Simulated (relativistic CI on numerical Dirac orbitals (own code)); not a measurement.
# Level scheme of Rf¹⁸⁺

These numbers are calculated, not measured: Dirac-Coulomb-Breit CI, orbitals from a KLI potential per configuration, QED by a radiative potential, unscaled Slater integrals (own radial code, finite nucleus).

Configuration list (outside the closed core [Xe] 4f14 5d10): 5f6 6s2, 5f5 6s2 6p, 5f8, 5f7 6s, 5f6 6s 6p, 5f5 6s2 7s, 5f5 6s2 7p, 5f5 6s2 8s, 5f4 6s2 7s2, 5f3 6s2 6p 7s2, 5f4 6s 6p 7s2, 5f3 6s2 7s2 7p, 5f3 6s2 7s2 8s. Double excitations out of closed p, d and f shells are left out; levels of such configurations are missing from the list, as are those of other unlisted configurations, and high levels can miss mixing partners.

The lowest level is 5f6 6s2 5D_0, with 43 % of that term; Hund's rules for 5f6 6s2 give 7F with J = 0, of which the calculation keeps J, while another term leads.

```csv
No.,Configuration,Term,J,E (eV),%,Lifetime (s),jj configuration (%)
1,5f6 6s2,5D,0,0.0000,43,,5f5/2^6 (84)
2,5f6 6s2,5D,1,2.0780,44,4.10e-03,5f5/2^5 5f7/2 (83)
3,5f6 6s2,7F,2,3.5723,57,8.03e-03,5f5/2^4 5f7/2^2 (49)
4,5f5(4G°) 6p,5H,3,4.3172,35,,5f5/2^5 6p1/2 (78)
5,5f6 6s2,7F,3,4.6250,59,2.22e-02,5f5/2^4 5f7/2^2 (41)
6,5f6 6s2,7F,4,5.3716,53,6.14e-02,5f5/2^4 5f7/2^2 (37)
7,5f6 6s2,5G,6,5.3725,22,,5f5/2^5 5f7/2 (75)
8,5f6 6s2,7F,0,5.6658,59,6.48e-04,5f5/2^4 5f7/2^2 (72)
9,5f5(6H°) 6p,5G,2,5.7631,37,,5f5/2^5 6p1/2 (71)
10,5f6 6s2,7F,5,5.8063,44,3.29e-01,5f5/2^4 5f7/2^2 (38)
11,5f5(6H°) 6p,7I,4,6.7867,41,2.49e-03,5f5/2^4 5f7/2 6p1/2 (70)
12,5f5(6H°) 6p,5G,3,6.9315,20,5.04e-03,5f5/2^4 5f7/2 6p1/2 (70)
13,5f6 6s2,7F,6,7.2174,29,4.88e-03,5f5/2^4 5f7/2^2 (64)
14,5f6 6s2,3F,2,7.3514,22,1.38e-03,5f5/2^4 5f7/2^2 (40)
15,5f5(6F°) 6p,7G,2,7.3938,25,5.16e-03,5f5/2^4 5f7/2 6p1/2 (69)
16,5f6 6s2,7F,1,7.4721,36,1.05e-03,5f5/2^4 5f7/2^2 (47)
17,5f5(6F°) 6p,7G,1,7.6832,39,,5f5/2^4 5f7/2 6p1/2 (72)
18,5f6 6s2,3G,3,7.8465,21,1.93e-03,5f5/2^5 5f7/2 (39)
19,5f5(6H°) 6p,7I,5,8.0599,21,,5f5/2^4 5f7/2 6p1/2 (33)
20,5f6 6s2,7F,4,8.5117,17,2.49e-03,5f5/2^5 5f7/2 (28)
21,5f5(6H°) 6p,5G,3,8.5257,23,1.91e-03,5f5/2^4 5f7/2 6p1/2 (73)
22,5f6 6s2,5L,7,8.6536,36,3.58e-03,5f5/2^4 5f7/2^2 (89)
23,5f5(6H°) 6p,7I,5,8.6618,15,,5f5/2^5 5f7/2 (23)
24,5f6 6s2,5D,2,8.7599,36,1.94e-03,5f5/2^4 5f7/2^2 (50)
25,5f5(6H°) 6p,5I,6,8.9674,16,,5f5/2^4 5f7/2 6p1/2 (44)
26,5f5(2L°) 6p,3M,8,9.2504,21,,5f5/2^4 5f7/2 6p1/2 (85)
27,5f5(6H°) 6p,5G,4,9.3709,19,1.78e-03,5f5/2^3 5f7/2^2 6p1/2 (33)
28,5f5(6H°) 6p,5I,7,9.4963,15,1.25e-01,5f5/2^4 5f7/2 6p1/2 (62)
29,5f6 6s2,5G,2,9.5733,28,1.46e-03,5f5/2^4 5f7/2^2 (67)
30,5f6 6s2,5D,3,9.5902,16,6.83e-03,5f5/2^4 5f7/2^2 (28)
31,5f6 6s2,5H,5,9.6201,17,2.75e-03,5f5/2^4 5f7/2^2 (70)
32,5f6 6s2,5H,4,9.6782,25,4.62e-03,5f5/2^4 5f7/2^2 (42)
33,5f6 6s2,5L,8,9.7843,34,4.65e-02,5f5/2^4 5f7/2^2 (69)
34,5f6 6s2,5L,6,9.8574,23,2.35e-03,5f5/2^4 5f7/2^2 (37)
35,5f5(6H°) 6p,5G,2,9.9045,11,1.18e-03,5f5/2^4 5f7/2 6p1/2 (47)
36,5f6 6s2,3M,10,9.9968,33,,5f5/2^4 5f7/2^2 (87)
37,5f6 6s2,5H,3,10.0322,16,1.40e-03,5f5/2^4 5f7/2^2 (50)
38,5f5(6F°) 6p,5D,1,10.1722,27,2.17e-03,5f5/2^4 5f7/2 6p1/2 (70)
39,5f6 6s2,5D,0,10.3535,46,1.26e-03,5f5/2^3 5f7/2^3 (42)
40,5f6 6s2,5H,4,10.4682,12,4.02e-03,5f5/2^4 5f7/2 6p1/2 (36)
41,5f6 6s2,5L,9,10.4728,42,1.59e-01,5f5/2^4 5f7/2^2 (64)
42,5f6 6s2,3H,4,10.5026,18,5.18e-03,5f5/2^4 5f7/2^2 (75)
43,5f6 6s2,5H,5,10.5377,17,2.98e-03,5f5/2^4 5f7/2^2 (45)
44,5f6 6s2,5D,3,10.5573,17,1.34e-03,5f5/2^4 5f7/2^2 (31)
45,5f6 6s2,5L,7,10.7224,17,8.30e-03,5f5/2^4 5f7/2^2 (32)
46,5f6 6s2,3H,6,10.7790,19,3.93e-03,5f5/2^4 5f7/2^2 (69)
47,5f5 6s2 6p,5G,5,10.8761,13,6.70e-03,5f5/2^4 5f7/2 6p1/2 (36)
48,5f5(6F°) 6p,5D,0,10.9047,36,5.81e-03,5f5/2^4 5f7/2 6p1/2 (68)
49,5f6 6s2,5I,6,11.0412,21,3.10e-03,5f5/2^4 5f7/2^2 (40)
50,5f6 6s2,5G,3,11.1499,40,7.73e-04,5f5/2^3 5f7/2^3 (53)
51,5f6 6s2,5G,4,11.1906,21,1.57e-03,5f5/2^4 5f7/2^2 (58)
52,5f6 6s2,5F,1,11.1975,31,5.87e-04,5f5/2^3 5f7/2^3 (50)
53,5f5(4M°) 6p,3L,7,11.2330,16,1.33e-02,5f5/2^4 5f7/2 6p1/2 (63)
54,5f5(6F°) 6p,7G,2,11.2544,14,1.68e-03,5f5/2^3 5f7/2^2 6p1/2 (62)
55,5f6 6s2,5K,5,11.2820,14,1.67e-03,5f5/2^4 5f7/2^2 (37)
56,5f5(6F°) 6p,7G,3,11.3584,15,7.82e-04,5f5/2^3 5f7/2^2 6p1/2 (62)
57,5f5 6s2 6p,5G,5,11.3625,14,4.08e-03,5f5/2^4 5f7/2 6p1/2 (44)
58,5f5(4I°) 6p,5H,6,11.3855,12,6.69e-03,5f5/2^4 5f7/2 6p1/2 (41)
59,5f5(4M°) 6p,5N,8,11.3944,14,7.30e-03,5f5/2^3 5f7/2^2 6p1/2 (41)
60,5f5(4F°) 6p,5G,2,11.5152,23,1.12e-03,5f5/2^3 5f7/2^2 6p1/2 (50)
61,5f6 6s2,5K,8,11.5865,17,9.53e-03,5f5/2^4 5f7/2^2 (58)
62,5f5(6F°) 6p,7D,4,11.6233,10,3.07e-03,5f5/2^3 5f7/2^2 6p1/2 (28)
63,5f6 6s2,5H,7,11.6849,14,6.62e-03,5f5/2^4 5f7/2^2 (36)
64,5f6 6s2,5G,2,11.7307,26,2.61e-03,5f5/2^4 5f7/2^2 (54)
65,5f6 6s2,5H,6,11.8353,13,2.91e-03,5f5/2^4 5f7/2^2 (36)
66,5f5(4I°) 6p,5K,5,11.8834,16,1.13e-03,5f5/2^3 5f7/2^2 6p1/2 (45)
67,5f5(4K°) 6p,5L,6,11.9461,16,1.39e-03,5f5/2^3 5f7/2^2 6p1/2 (40)
68,5f6 6s2,3F,4,11.9488,17,1.08e-03,5f5/2^3 5f7/2^3 (29)
69,5f5(2P°) 6p,3D,1,11.9807,30,1.56e-03,5f5/2^3 5f7/2^2 6p1/2 (60)
70,5f5(4L°) 6p,5M,7,12.1341,11,3.44e-03,5f5/2^3 5f7/2^2 6p1/2 (53)
```

Energies count from the lowest computed level; lifetimes are radiative, by E1, M1, E2, M2, E3 decay to levels of this space only; some are left blank where a channel outside the calculation adds to the decay or the decay crosses a small, uncertain gap. Percentages are summed over parent terms; the parents shown are those of the largest component, closed shells are left out there. Filled j subshells are mostly left out of the jj labels.

The mean weight of the leading LS term, summed over parents, in these 70 levels is 25 %, and that of the leading jj configuration (from the same eigenvectors) 53 %, so jj coupling describes them better and the LS labels are nominal.

At this charge transitions that keep the count of f electrons are usually good to a few per cent. Terms inside the open d or f shell come out 10 to 20 % too wide with unscaled integrals. Levels that differ in their count of f electrons can be misplaced by several ten thousand cm⁻¹, since the correlation energy of f electrons is missing or only estimated; rates across such gaps can be off by orders of magnitude.

LS names give the leading component of a level, which can be under half, so a name can repeat, a term be missing and a line seem to break the LS rules.

Run time: the calculation behind this took 17 s on one thread of Arm Neoverse V1. The host was shared with other jobs.
